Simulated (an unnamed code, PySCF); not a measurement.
In(Cl)2(OH)(OH2) (Cl₂H₃InO₂), SMILES O.[OH][In]([Cl])[Cl] (of its parts, which are bonded in the computed structure), neutral, multiplicity 1.

Coordinates come from a B3LYP-D3(BJ)/def2-SVP optimisation. The structure was generated by enumeration; whether it is a known compound was not checked. The def2 effective core potentials stand for the cores of In; spin–orbit coupling is left out. The values are those of a single conformer.

Vertical ionisation energy (IE) and electron affinity (EA) in eV. Rows of orbital energies are one-electron estimates. Where ΔSCF, EOM or ADC give a negative EA the extra electron is unbound and the value depends on the basis.

| level | IE | EA |
|---|---|---|
| −ε(HOMO), −ε(LUMO), ωB97X/def2-TZVP (PySCF) | 11.37 | 0.21 |
| −ε(HOMO), −ε(LUMO), PBE/def2-TZVP (PySCF) | 7.31 | 3.10 |
| ΔSCF, CAM-B3LYP/def2-SVPD (unnamed code), final states of multiplicity 2 and 2 | 11.36 | 0.82 |
| ΔSCF, PBE/def2-SVPD (unnamed code), final states of multiplicity 2 and 2 | 10.26 | 0.96 |

### Question
What vertical singlet–triplet gap does ΔSCF give with CAM-B3LYP/def2-SVPD (unnamed code) and with PBE/def2-SVPD (unnamed code)? (The exact figures need the calculation; the answer reports its results.)

### Answer
5.28 and 4.27 eV (triplet above singlet where positive).
